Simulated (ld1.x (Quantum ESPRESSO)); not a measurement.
## Varying the PAW potential for Os (Z = 76)

Base potential:

* Element: Os
* Generator: ld1.x (Quantum ESPRESSO) 7.5
* Type: PAW
* Functional: PW91
* Relativity: scalar-relativistic
* Frozen core: [Kr] 4d10
* Valence charge: 30
* Reference configuration: 4f14 5s2 5p6 5d6 6s1.5 6p0.5
* Partial waves: 5s (bound): rcut 1.30, rcutus 1.50 bohr; 6s (bound): rcut 1.30, rcutus 1.50 bohr; 5p (bound): rcut 1.85, rcutus 2.25 bohr; 6p (bound): rcut 1.85, rcutus 2.25 bohr; 5d (bound): rcut 2.35, rcutus 2.45 bohr; 5d channel at -0.1 Ry: rcut 2.35, rcutus 2.45 bohr; 4f (bound): rcut 0.75, rcutus 1.00 bohr; 4f channel at -2.7 Ry: rcut 0.75, rcutus 1.00 bohr
* Local potential: all-electron potential smoothed inside 2.10 bohr (lloc = -1)
* Core correction: Bessel-smoothed model core, default radius (core density twice the valence density)
* Augmentation charge: PSQ, inside the norm-conserving radii

Cutoffs, loose and tight: the cutoffs (Ry, on a coarse ladder) from which the occupation-weighted sum of valence levels, in a spherical-Bessel basis at the reference potential, stays within 10 and 1 mRy of its value at 400 Ry. They do not see the model core or the augmentation charge, which bear on the density cutoff. Test errors are all-electron minus pseudo excitation energies from the reference, over the configurations 4f14 5s2 5p6 5d6 6s2 6p0; 4f14 5s2 5p6 5d6 6s1 6p0; 4f14 5s2 5p6 5d6 6s0 6p0; 4f14 5s2 5p6 5d6 6s1 6p1; 4f13 5s2 5p6 5d7 6s2 6p0; 4f14 5s2 5p6 5d6 6s0 6p1; 4f13 5s2 5p6 5d7 6s1 6p0. A dash means not determined; rows that change the core or the reference have their own tests. The largest error is taken over the tests solved by every variant that gives reliable tests at all: 4f14 5s2 5p6 5d6 6s0 6p0; 4f14 5s2 5p6 5d6 6s1 6p0; 4f14 5s2 5p6 5d6 6s1 6p1; 4f14 5s2 5p6 5d6 6s2 6p0.

Cutoffs are not given where the Bessel-basis levels miss the radial ones by over 6 mRy, ghosts where they miss by over 20 mRy; a channel whose overlap is not positive is not tested.

A file whose overlap is not positive is unfit for use, and its test errors describe a broken file.

| change | outcome | bound ghosts | largest test error (meV) |
| --- | --- | --- | --- |
| base | generated, overlap not positive | not determined (overlap not positive) | -5.6 |
| all radii but the core radius scaled by about 0.76 (s 1.14, p 1.70, d 1.86, f 0.76 bohr, rcut 0.98/1.40/1.78/0.56); local potential all-electron potential smoothed inside 1.60 bohr (lloc = -1) | failed: find_q: too many iterations | – | – |
| all radii but the core radius scaled by about 0.82 (s 1.24, p 1.84, d 2.02, f 0.82 bohr, rcut 1.06/1.52/1.92/0.62); local potential all-electron potential smoothed inside 1.72 bohr (lloc = -1) | failed: new_paw_hamiltonian: negative rho | – | – |
| all radii but the core radius scaled by about 0.88 (s 1.32, p 1.98, d 2.14, f 0.88 bohr, rcut 1.14/1.62/2.06/0.66); local potential all-electron potential smoothed inside 1.84 bohr (lloc = -1) | generated, overlap not positive | not determined (overlap not positive) | +20 |
| all radii but the core radius scaled by about 0.97 (s 1.46, p 2.18, d 2.38, f 0.96 bohr, rcut 1.26/1.80/2.28/0.72); local potential all-electron potential smoothed inside 2.04 bohr (lloc = -1) | failed: find_q: too many iterations | – | – |
| all radii but the core radius scaled by about 1.10 (s 1.64, p 2.48, d 2.70, f 1.10 bohr, rcut 1.42/2.04/2.58/0.82); local potential all-electron potential smoothed inside 2.30 bohr (lloc = -1) | failed: run_pseudo: Errors in PS-KS equation | – | – |
| all radii but the core radius scaled by about 1.18 (s 1.76, p 2.64, d 2.88, f 1.18 bohr, rcut 1.52/2.18/2.76/0.88); local potential all-electron potential smoothed inside 2.46 bohr (lloc = -1) | failed: run_pseudo: Errors in PS-KS equation | – | – |
| all radii but the core radius scaled by about 1.26 (s 1.88, p 2.82, d 3.08, f 1.26 bohr, rcut 1.64/2.32/2.96/0.94); local potential all-electron potential smoothed inside 2.64 bohr (lloc = -1) | failed: new_paw_hamiltonian: negative rho | – | – |
| all radii but the core radius scaled by about 1.30 (s 1.96, p 2.92, d 3.18, f 1.30 bohr, rcut 1.70/2.40/3.06/0.98); local potential all-electron potential smoothed inside 2.74 bohr (lloc = -1) | failed: new_paw_hamiltonian: negative rho | – | – |
| all radii but the core radius scaled by about 1.39 (s 2.08, p 3.14, d 3.42, f 1.40 bohr, rcut 1.82/2.58/3.28/1.04); local potential all-electron potential smoothed inside 2.92 bohr (lloc = -1) | failed: find_q: problem finding q | – | – |

Reading the sweep of the scale of all radii but the core radius (base = 1) (base included, trends over the rows without a ghost): The generation fails at 0.76, 0.82, 0.97, 1.1, 1.18, 1.26, 1.3, 1.39.

Time and hardware: 10 timed runs behind this (8 unconverged or failed) lasted 0.26 to 4.7 s of wall time each (median 1.1 s), on one thread (processor not recorded).
